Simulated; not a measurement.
Species: Bh2+. Configuration: [Rn] 5f14 6d4 7s1.

Method: scalar-relativistic Kohn-Sham, Slater X-alpha with alpha = 0.746, spin-unpolarised, spherical densities, finite nucleus; Fermi nuclear charge, rms radius 5.97 fm (estimated from 0.836 A^(1/3) + 0.57 fm); computed with a radial shooting solver on a logarithmic mesh with Libxc functionals.

Energy parts (Ry):
part                    energy
total              -83038.1766
kinetic            105882.8011
electron-nucleus  -217514.2769
Hartree             29924.0512
exchange            -1330.7519

Orbitals (lengths in bohr, moments of r in powers of bohr; <r^-3> diverges for s and p1/2; r(90%) holds 90 % of the orbital's charge):
orbital  occ.  eigenvalue (Ry)      <r^2>  <r^-3>  r(90%)      <r>
1s          2        -12489.28  0.0001650       -  0.0202  0.01069
2s          2        -2489.334   0.002412       -  0.0707  0.04483
2p          6        -1931.044   0.002394   93370  0.0725  0.04409
3s          2        -659.6177    0.01558       -   0.172   0.1165
3p          6        -509.4893    0.01805   24100   0.187   0.1246
3d         10        -409.0525    0.01530    2263   0.177   0.1145
4s          2        -184.1781    0.06987       -   0.356   0.2488
4p          6        -135.4463    0.08615    6854   0.397   0.2755
4d         10        -97.17134    0.09282   603.1   0.418   0.2843
4f         14        -60.25866    0.08509   141.2   0.414   0.2714
5s          2        -46.28745     0.2746       -   0.697   0.4955
5p          6        -30.24751     0.3626    1890   0.806   0.5684
5d         10        -16.62459     0.4750   143.5   0.935   0.6473
5f         14         -4.13132     0.8002   21.90    1.26   0.8240
6s          2         -8.61803      1.224       -    1.48    1.048
6p          6         -4.62047      1.945   331.3    1.89    1.317
6d          4         -1.59373      4.370   13.16    2.93    1.950
7s          1         -1.67171      7.285       -    3.65    2.557

The highest occupied level is 6d at -21.684 eV. The electron density at the nucleus is 2.558e+07 e/bohr^3 (large components only). Summed over all electrons, <r^2> = 60.65 bohr^2, which gives a Langevin (diamagnetic) susceptibility term of -48 x 10^-6 cm^3/mol. The density falls to 0.001 e/bohr^3 at r = 4.01 bohr. For comparison, the ionisation energy in NIST's Atomic Spectra Database is 26.7 eV (semi-empirical). In exact Kohn-Sham theory the highest level is minus the ionisation energy, but local and semilocal functionals leave it too shallow, through self-interaction and a potential that decays too fast; potentials with the right tail come closer.

Beside tabulated values, note that spin-unpolarised runs miss the spin-polarisation part of the exchange energy of open shells, and scalar-relativistic runs lack spin-orbit coupling.

The calculation behind this needed 0.23 s on one thread (processor not recorded).
